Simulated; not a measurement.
All-electron atom: Lv in [Rn] 5f14 6d9 7s2 7p5 (a chosen configuration; the ground configuration is not known). Calculated with a radial shooting solver on a logarithmic mesh with Libxc functionals: scalar-relativistic Kohn-Sham, BLYP, spin-unpolarised, spherical densities, point nucleus.

Normalised radial functions P(r) = r R(r), r in bohr:

r               5d       7p
0.0005966   0.0000   0.0012
0.0008151   0.0001   0.0018
0.001122    0.0001   0.0030
0.001546    0.0003   0.0048
0.002129    0.0007   0.0076
0.002908    0.0016   0.0119
0.004005    0.0036   0.0185
0.005515    0.0081   0.0283
0.007535    0.0175   0.0413
0.01038     0.0377   0.0579
0.01429     0.0785   0.0749
0.01968     0.1555   0.0848
0.02688     0.2817   0.0753
0.03702     0.4646   0.0325
0.05099     0.6474  -0.0420
0.06965     0.6794  -0.1063
0.09592     0.3561  -0.0894
0.1321     -0.3453   0.0401
0.1819     -0.9258   0.1526
0.2485     -0.6267   0.0577
0.3422      0.5836  -0.1714
0.4713      1.5398  -0.1564
0.6439      1.3711   0.1586
0.8867      0.6284   0.3228
1.221       0.1488   0.0251
1.682       0.0164  -0.4447
2.297       0.0008  -0.6689
3.164       0.0000  -0.5755
4.357       0.0000  -0.3337
5.952       0.0000  -0.1346
8.197       0.0000  -0.0331

5d: eigenvalue -353.94 eV, 2 radial nodes at r = 0.114, 0.298 bohr, <r> = 0.553 bohr, 90 % of the charge inside 0.794 bohr. 7p: eigenvalue -5.927 eV, 5 radial nodes at r = 0.0430, 0.122, 0.269, 0.558, 1.24 bohr, <r> = 2.91 bohr, 90 % of the charge inside 4.34 bohr.

Cost: the calculation behind this took 0.27 s (wall time) on one thread (processor not recorded).
